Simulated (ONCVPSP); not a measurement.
**PBEsol ONCV dataset for actinium, scalar-relativistic all-electron reference.**

The input file (ONCVPSP 4.0.1):

```
# ATOM AND REFERENCE CONFIGURATION
# atsym  z   nc   nv     iexc    psfile
  Ac 89.00   13    4  -116133      upf
#
#   n    l    f
    1    0    2.00
    2    0    2.00
    2    1    6.00
    3    0    2.00
    3    1    6.00
    3    2   10.00
    4    0    2.00
    4    1    6.00
    4    2   10.00
    4    3   14.00
    5    0    2.00
    5    1    6.00
    5    2   10.00
    6    0    2.00
    6    1    6.00
    6    2    1.00
    7    0    2.00
#
# PSEUDOPOTENTIAL AND OPTIMIZATION
# lmax
    3
#
#   l,   rc,      ep,       ncon, nbas, qcut
    0    2.90    0.00    5    8    5.20
    1    2.70    0.00    4    7    4.00
    2    2.80    0.00    3    8    4.00
    3    3.05    0.15    4    7    4.00
#
# LOCAL POTENTIAL
# lloc, lpopt,  rc(5),   dvloc0
    4    5    2.50    1.00
#
# VANDERBILT-KLEINMAN-BYLANDER PROJECTORs
# l, nproj, debl
    0    2    3.10
    1    3    1.40
    2    2    4.00
    3    1    2.50
#
# MODEL CORE CHARGE
# icmod, fcfact, rcfact
    1    0.70    0.00
#
# LOG DERIVATIVE ANALYSIS
# epsh1, epsh2, depsh
   -3.00    5.00    0.02
#
# OUTPUT GRID
# rlmax, drl
    6.00    0.01
#
# TEST CONFIGURATIONS
# ncnf
    4
# nvcnf
#   n    l    f
    4
    6    0    2.00
    6    1    6.00
    6    2    1.00
    7    0    1.00
#
    4
    6    0    2.00
    6    1    6.00
    6    2    1.00
    7    0    0.00
#
    4
    6    0    2.00
    6    1    6.00
    6    2    0.00
    7    0    0.00
#
    4
    6    0    2.00
    6    1    6.00
    6    2    2.00
    7    0    0.00
#
```

Command:

```bash
oncvpsp.x < Ac.dat > Ac.out
```

The program printed (shortened: citation, most of the input echo, consistency checks and plot data are left out):

```
ONCVPSP  (Optimized Norm-Conservinng Vanderbilt PSeudopotential)
scalar-relativistic version 4.0.1

#   n    l    f        energy (Ha)
    1    0    2.00    -3.9354695E+03
    2    0    2.00    -7.2652472E+02
    2    1    6.00    -6.0986953E+02
    3    0    2.00    -1.8116490E+02
    3    1    6.00    -1.4851409E+02
    3    2   10.00    -1.1880359E+02
    4    0    2.00    -4.5000076E+01
    4    1    6.00    -3.4325650E+01
    4    2   10.00    -2.3116362E+01
    4    3   14.00    -1.1053732E+01
    5    0    2.00    -9.6560919E+00
    5    1    6.00    -6.4333917E+00
    5    2   10.00    -2.9436261E+00
    6    0    2.00    -1.4937808E+00
    6    1    6.00    -7.4011725E-01
    6    2    1.00    -8.3420637E-02
    7    0    2.00    -1.4605582E-01

Reference configufation results
  iterations    23
  all-electron total energy (Ha)   -2.56974433D+04

Begin loop to  construct optimized pseudo wave functions
and semi-local pseudopoentials for all angular momenta

Calculating optimized projector #   1

 for l=   0

    Fraction of norm inside rc  0.983259
    Optimizing pswf for qcut=   5.20 a_B^-1,  ecut=  13.51 Ha
    Residual kinetic energy error=  5.67D-07 Ha

    Energy error per electron        Cutoff
         Ha          eV             Ha
         0.01000     0.27211        6.64
         0.00100     0.02721        8.87
         0.00010     0.00272       10.55
         0.00001     0.00027       11.89

Calculating optimized projector #   2

 for l=   0

    Fraction of norm inside rc  0.138349
    Optimizing pswf for qcut=   5.20 a_B^-1,  ecut=  13.51 Ha
    Residual kinetic energy error=  5.56D-07 Ha

    Energy error per electron        Cutoff
         Ha          eV             Ha
         0.01000     0.27211        5.22
         0.00100     0.02721        8.22
         0.00010     0.00272       10.24
         0.00001     0.00027       11.75

   Wellstate for l =  1  n =  8
     eigenvalue =   0.6599
     asymptotic potential =   1.1599
     half-point radius =  6.4085

   Wellstate for l =  1  n =  9
     eigenvalue =   2.0599
     asymptotic potential =   2.5599
     half-point radius =  5.2593

Calculating optimized projector #   1

 for l=   1

    Fraction of norm inside rc  0.865164
    Optimizing pswf for qcut=   4.00 a_B^-1,  ecut=   8.01 Ha
    Residual kinetic energy error=  8.36D-05 Ha

    Energy error per electron        Cutoff
         Ha          eV             Ha
         0.01000     0.27211        2.82
         0.00100     0.02721        4.46
         0.00010     0.00272        7.82
         0.00001     0.00027       19.13

Calculating optimized projector #   2

 for l=   1

    Fraction of norm inside rc  0.110443
    Optimizing pswf for qcut=   4.00 a_B^-1,  ecut=   8.01 Ha
    Residual kinetic energy error=  3.18D-04 Ha

    Energy error per electron        Cutoff
         Ha          eV             Ha
         0.01000     0.27211        2.97
         0.00100     0.02721        6.42
         0.00010     0.00272       12.97
         0.00001     0.00027       25.12

Calculating optimized projector #   3

 for l=   1

    Fraction of norm inside rc  0.159327
    Optimizing pswf for qcut=   4.00 a_B^-1,  ecut=   8.01 Ha
    Residual kinetic energy error=  1.85D-03 Ha

    Energy error per electron        Cutoff
         Ha          eV             Ha
         0.01000     0.27211        4.87
         0.00100     0.02721        8.90
         0.00010     0.00272       16.95
         0.00001     0.00027       27.37

   Wellstate for l =  2  n =  9
     eigenvalue =   3.9166
     asymptotic potential =   4.4166
     half-point radius =  4.3745

Calculating optimized projector #   1

 for l=   2

    Fraction of norm inside rc  0.362747
    Optimizing pswf for qcut=   4.00 a_B^-1,  ecut=   8.01 Ha
    Residual kinetic energy error=  2.47D-06 Ha

    Energy error per electron        Cutoff
         Ha          eV             Ha
         0.01000     0.27211        2.64
         0.00100     0.02721        3.71
         0.00010     0.00272        4.70
         0.00001     0.00027        5.84

Calculating optimized projector #   2

 for l=   2

    Fraction of norm inside rc  0.204691
    Optimizing pswf for qcut=   4.00 a_B^-1,  ecut=   8.01 Ha
    Residual kinetic energy error=  6.81D-03 Ha

    Energy error per electron        Cutoff
         Ha          eV             Ha
         0.01000     0.27211        7.52
         0.00100     0.02721       15.08
         0.00010     0.00272       43.16
         0.00001     0.00027       81.05

WARNING wellstate: localized bound state found for n= 5 l= 3
WARNING this state with energy  0.00019188
WARNING will be used for the first projector

Calculating optimized projector #   1

 for l=   3

    Fraction of norm inside rc  0.811839
    Optimizing pswf for qcut=   4.00 a_B^-1,  ecut=   7.98 Ha
    Residual kinetic energy error=  1.21D-02 Ha

    Energy error per electron        Cutoff
         Ha          eV             Ha
         0.01000     0.27211        8.66
         0.00100     0.02721       19.93
         0.00010     0.00272       42.07

Construct Vanderbilt / Kleinmman-Bylander projectors

B matrix Hermiticity error, ll=   0
   1   2    1.1189E-04

  Orthonormal projector coefficients  4.2965E+00 -3.9551E-01

B matrix Hermiticity error, ll=   1
   1   2   -1.1218E-04
   1   3    2.2644E-04
   2   3    7.3376E-05

  Orthonormal projector coefficients  3.1153E+00  7.3706E-01 -1.1765E-01

B matrix Hermiticity error, ll=   2
   1   2    1.4788E-04

  Orthonormal projector coefficients  1.3736E+00  1.7333E-01

Model core correction analysis
  based on d2Exc/dn_idn_j

d2excae - all-electron derivatives

   -2.310415D-02   -1.849738D-02   -4.469523D-03   -1.246656D-03
   -1.857382D-02   -1.969744D-02   -7.333165D-03   -1.213462D-03
   -4.812246D-03   -8.078669D-03   -5.304711D-03   -1.128939D-03
   -1.586603D-03   -2.106837D-03   -1.819740D-03   -7.132745D-04

d2excps - pseudofunction derivatives with no core correction

   -3.542857D-02   -2.508014D-02   -5.853749D-03   -2.474340D-03
   -2.515822D-02   -2.253551D-02   -7.908876D-03   -1.904840D-03
   -6.198094D-03   -8.657353D-03   -5.326447D-03   -1.219707D-03
   -2.815927D-03   -2.801832D-03   -1.913343D-03   -8.339238D-04

rms 2nd derivative error    3.993334E-03

Polynomial model core charge

d2excps - pseudofunction derivatives with core correction

   -2.082091D-02   -1.768762D-02   -5.081611D-03   -1.059451D-03
   -1.776401D-02   -1.869481D-02   -7.545639D-03   -1.211556D-03
   -5.424319D-03   -8.291095D-03   -5.326861D-03   -1.154666D-03
   -1.399332D-03   -2.104895D-03   -1.845492D-03   -6.928274D-04

rms 2nd derivative error    7.263734E-04

Pseudoatom total energy  -30.100182

Diagnostic tests using Vanderbilt-Kleinman-Bylander pseudopotentials
  1 or more projectors used as specified by nproj input data

   l    rcore       rmatch      e in        delta e   norm test  slope test

   0   2.9009457   2.9890247  -1.4937808   0.0000004   1.0001416   1.0001316
   0   2.9009457   2.9890247  -0.1460558   0.0000004   1.0000152   1.0000124

   1   2.7000004   2.7819783  -0.7401172  -0.0000006   1.0000865   1.0000902
   1   2.7000004   2.7819783   0.6598827   0.0000096   1.0001757   1.0001757
   1   2.7000004   2.7819783   2.0598828   0.0000209   1.0002206   1.0002206

   2   2.8154622   2.9009457  -0.0834206   0.0000066   1.0000322   1.0002951
   2   2.8154622   2.9009457   3.9165794   0.0001919   1.0002780   1.0002780

   3   3.0614095   3.1543605   0.0001919   0.0000000   1.0000006   1.0000006

 Testing for bound ghosts
   n   l    E NL Schr. Eq   E Basis Diag.   E Cutoff

   1   0       -1.493780       -1.493780     31.58
   2   0       -0.146055       -0.140922     31.58

   2   1       -0.740118       -0.740116     41.68

   3   2       -0.083414       -0.079824     43.33

 Testing for highly-localized positive-energy ghosts
       l    <radius>/rc     E Basis Diag.   E Cutoff

Test configuration 0

   n   l     f        eae           eps        diff
   1   0  2.0000-3935.46954527
   2   0  2.0000 -726.52471717
   2   1  6.0000 -609.86952548
   3   0  2.0000 -181.16489511
   3   1  6.0000 -148.51408653
   3   2 10.0000 -118.80358663
   4   0  2.0000  -45.00007590
   4   1  6.0000  -34.32564960
   4   2 10.0000  -23.11636200
   4   3 14.0000  -11.05373150
   5   0  2.0000   -9.65609187
   5   1  6.0000   -6.43339171
   5   2 10.0000   -2.94362608
   6   0  2.0000   -1.49378079   -1.49378044    3.51D-07
   6   1  6.0000   -0.74011725   -0.74011787   -6.24D-07
   6   2  1.0000   -0.08342064   -0.08341407    6.57D-06
   7   0  2.0000   -0.14605582   -0.14605545    3.77D-07

    Total energies and differences
      AE_ref= -2.56974433D+04  AE_tst= -2.56974433D+04  dif=  0.00D+00
      PS_ref= -3.01001824D+01  PS_tst= -3.01001824D+01  dif=  3.55D-14
      PSP excitation error= -3.55D-14

Test configuration 1

   n   l     f        eae           eps        diff
   1   0  2.0000-3935.68504656
   2   0  2.0000 -726.73965718
   2   1  6.0000 -610.08446339
   3   0  2.0000 -181.37986086
   3   1  6.0000 -148.72905089
   3   2 10.0000 -119.01851887
   4   0  2.0000  -45.21501683
   4   1  6.0000  -34.54057355
   4   2 10.0000  -23.33126348
   4   3 14.0000  -11.26863159
   5   0  2.0000   -9.87072812
   5   1  6.0000   -6.64789949
   5   2 10.0000   -3.15780816
   6   0  2.0000   -1.70698800   -1.70755031   -5.62D-04
   6   1  6.0000   -0.95213444   -0.95224227   -1.08D-04
   6   2  1.0000   -0.27475934   -0.27462403    1.35D-04
   7   0  1.0000   -0.32005255   -0.32011620   -6.37D-05

    Total energies and differences
      AE_ref= -2.56974433D+04  AE_tst= -2.56972118D+04  dif=  2.31D-01
      PS_ref= -3.01001824D+01  PS_tst= -2.98686564D+01  dif=  2.32D-01
      PSP excitation error= -9.27D-05

Test configuration 2

   n   l     f        eae           eps        diff
   1   0  2.0000-3935.93592602
   2   0  2.0000 -726.98979109
   2   1  6.0000 -610.33458763
   3   0  2.0000 -181.62997802
   3   1  6.0000 -148.97916289
   3   2 10.0000 -119.26859974
   4   0  2.0000  -45.46502090
   4   1  6.0000  -34.79054155
   4   2 10.0000  -23.58119312
   4   3 14.0000  -11.51855450
   5   0  2.0000  -10.12007483
   5   1  6.0000   -6.89698598
   5   2 10.0000   -3.40630549
   6   0  2.0000   -1.95325664   -1.95458877   -1.33D-03
   6   1  6.0000   -1.19506475   -1.19532779   -2.63D-04
   6   2  1.0000   -0.48996283   -0.48963826    3.25D-04

    Total energies and differences
      AE_ref= -2.56974433D+04  AE_tst= -2.56967988D+04  dif=  6.44D-01
      PS_ref= -3.01001824D+01  PS_tst= -2.94554270D+01  dif=  6.45D-01
      PSP excitation error= -3.22D-04

Test configuration 3

psatom: WARNING lschvkbb convergence error n,l,iter=   3   2   4
ea(ii),et,emin,emax -9.014515E-02 -9.915966E-02 -9.915966E-02 -9.915966E-02
run_config: WARNING for fully non-local PS atom, stg. 1
 WARNING no output for configuration 4

Test configuration 4

   n   l     f        eae           eps        diff
   1   0  2.0000-3935.64074688
   2   0  2.0000 -726.69334769
   2   1  6.0000 -610.03818852
   3   0  2.0000 -181.33387079
   3   1  6.0000 -148.68307337
   3   2 10.0000 -118.97236964
   4   0  2.0000  -45.16932930
   4   1  6.0000  -34.49489470
   4   2 10.0000  -23.28554867
   4   3 14.0000  -11.22293677
   5   0  2.0000   -9.82526255
   5   1  6.0000   -6.60246206
   5   2 10.0000   -3.11211401
   6   0  2.0000   -1.66232073   -1.66525526   -2.93D-03
   6   1  6.0000   -0.91195380   -0.91288145   -9.28D-04
   6   2  2.0000   -0.24712125   -0.24683678    2.84D-04

    Total energies and differences
      AE_ref= -2.56974433D+04  AE_tst= -2.56971640D+04  dif=  2.79D-01
      PS_ref= -3.01001824D+01  PS_tst= -2.98201678D+01  dif=  2.80D-01
      PSP excitation error= -6.91D-04
```

The run took about 4.6 s on one core of a shared server CPU.
